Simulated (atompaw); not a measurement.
Building the PAW (atompaw) potential for ruthenium (PBE, scalar-relativistic).

* Element: Ru (Z = 44)
* Generator: atompaw 4.2.0.5
* Type: PAW
* Functional: PBE
* Relativity: scalar-relativistic
* Frozen core: [Kr]
* Valence charge: 8
* Reference configuration: 4d7 5s1 5p0
* Partial waves: 5s (bound): rc 2.65 bohr; 5s channel at 1 Ry: rc 2.65 bohr; 5p (bound, empty): rc 3.00 bohr; 5p channel at 2.15 Ry: rc 3.00 bohr; 4d (bound): rc 3.00 bohr; 4d channel at 0.1 Ry: rc 3.00 bohr; 4f channel at 0.05 Ry: rc 3.00 bohr; 4f channel at 1.45 Ry: rc 3.00 bohr
* Local potential: troulliermartins scheme with l = 4 at 1 Ry, radius 2.00 bohr
* Core correction: smooth core density matched at 2.75 bohr
* Augmentation charge: besselshape compensation charge, radius 2.45 bohr; PAW radius 3.00 bohr; waves and projectors: custom rrkj gramschmidtortho

All-electron outer shells of the reference configuration (PBE, scalar-relativistic, ld1.x):

| shell | level (eV) | outermost node (bohr) | outermost maximum (bohr) |
| --- | --- | --- | --- |
| 4s | -76.37 | 0.48 | 0.92 |
| 4p | -46.42 | 0.49 | 0.98 |
| 4d | -5.20 | 0.48 | 1.21 |
| 5s | -4.24 | 1.24 | 2.73 |
| 5p | -0.91 | 1.41 | 3.97 |

(1) Does the generator finish with these settings?

Results:

(1) No. atompaw 4.2.0.5 stopped with "atompaw: The overlap operator has at least one negative eigenvalue!": the overlap operator built from these waves and projectors is not positive definite.

The atompaw run behind this lasted 5.4 s of wall time on one thread (processor not recorded).
